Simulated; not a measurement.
Spin states of disiloxane, started from a rough parent molecule geometry. Each multiplicity (1, 3) was relaxed separately from this start (or a copy with other small noise):

```xyz
9

Si     1.5657    -0.2733     0.0985
O     -0.0499    -0.0980    -0.2386
Si    -1.5791     0.2612    -0.0843
H      2.1134    -0.9540    -1.1529
H      2.1562     1.0042     0.3369
H      1.7230    -1.1733     1.2351
H     -2.1127    -0.4303     1.0522
H     -2.1823    -0.1118    -1.3447
H     -1.6343     1.7753     0.0978
```

Charge 0. Energies are electronic, without zero-point terms. Runs at multiplicity 5 are not shown (unconverged, doubtful or too high), so this orders the listed states alone. The multiplicity alone is fixed; the spatial state is the one that the search reached.

Results with B3LYP (VWN5)/def2-TZVP (unrestricted):

| state | ΔE (kcal/mol) | <S²> | point group | bonding | Hessian |
|---|---|---|---|---|---|
| singlet | 0.0 | 0.00 | Cs | same bonds | minimum |
| triplet | 95.5 | 2.00 | C1 | separated H5OSi2 + H (closest contact H···H 5.2 Å), [H].[SiH2]O[SiH3] | no bound minimum reached, the pieces drift apart |

- singlet: Distances (Å): Si1–O2 1.636, Si1–H4 1.479, Si1–H5 1.482, Si1–H6 1.482, O2–Si3 1.636, Si3–H7 1.482, Si3–H8 1.479, Si3–H9 1.482; angles (°): O2–Si1–H4 108.5, O2–Si1–H5 110.1, O2–Si1–H6 110.1, H4–Si1–H5 109.5, H4–Si1–H6 109.5, H5–Si1–H6 109.0, Si1–O2–Si3 154.2, O2–Si3–H7 110.1 (the first ones only).
- triplet: Distances (Å): Si1–O2 1.641, Si1–H4 1.482, Si1–H5 1.482, Si1–H6 1.479, O2–Si3 1.640, Si3–H7 1.488, Si3–H9 1.492; angles (°): O2–Si1–H4 109.9, O2–Si1–H5 110.1, O2–Si1–H6 108.3, H4–Si1–H5 109.2, H4–Si1–H6 109.6, H5–Si1–H6 109.7, Si1–O2–Si3 152.9, O2–Si3–H7 108.0 (the first ones only); closest contact between the pieces: H4···H8 5.17.

triplet: Which piece holds the spin is not read from the run.
triplet: Distances between the pieces and their soft modes are only loosely converged.
